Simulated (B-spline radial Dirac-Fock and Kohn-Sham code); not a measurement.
## Internal conversion coefficients of Cm at 15.3 keV

Z = 96 (curium), transition energy 15.3 keV. The computed values come from a radial atomic solver: a Dirac-Hartree-Slater potential of the neutral atom with a Latter tail (no hole, which puts coefficients of high multipoles low close above an edge), finite nucleus with surface currents. The K shell is not open to conversion at this energy. Subshells that would emit electrons below 1 keV are left out.

Input file task.json (cfg lists n, l and occupation; rrms is the nuclear radius in fm):

```json
{"items": [{
  "Z": 96,
  "q": 0,
  "cfg": [[1, 0, 2], [2, 0, 2], [2, 1, 6], [3, 0, 2], [3, 1, 6], [3, 2, 10], [4, 0, 2], [4, 1, 6], [4, 2, 10], [4, 3, 14], [5, 0, 2], [5, 1, 6], [5, 2, 10], [5, 3, 7], [6, 0, 2], [6, 1, 6], [6, 2, 1], [7, 0, 2]],
  "A": 247,
  "rrms": 5.8153,
  "do": "conversion",
  "gamma": [15.3],
  "edges": {"M1": 6337.0, "M2": 5937.0, "M3": 4838.0, "M4": 4224.0, "M5": 4009.0, "N1": 1684.0, "N2": 1498.0, "N3": 1207.0, "N4": 916.0, "N5": 862.0, "N6": 484.0, "N7": 470.0, "O1": 383.0, "O2": 313.0, "O3": 229.0, "O4": 124.0, "O5": 110.0, "P1": 60.11}
}]}
```

Run with: `python xray2_run.py task.json out`

| subshell | electron energy (keV) | E1 | E2 | E4 | M1 | M5 |
| --- | --- | --- | --- | --- | --- | --- |
| M1 | 8.96 | 0.394 | 409 | 584000 | 290 | 7.51e+09 |
| M2 | 9.36 | 0.670 | 16700 | 2.39e+08 | 40.0 | 1.07e+08 |
| M3 | 10.46 | 1.17 | 17500 | 1.99e+08 | 1.77 | 1.05e+12 |
| M4 | 11.08 | 0.692 | 289 | 9.45e+08 | 0.305 | 7.58e+09 |
| M5 | 11.29 | 0.867 | 177 | 1.15e+09 | 0.151 | 1.92e+12 |
| total |  | 5.08 | 47800 | 3.66e+09 | 455 | 4.52e+12 |

Task: For a pure E1 transition, what fraction of decays emits a photon?

Result: 1/(1 + α) = 0.165 with the total α = 5.08; the total includes the outer subshells that are not listed.
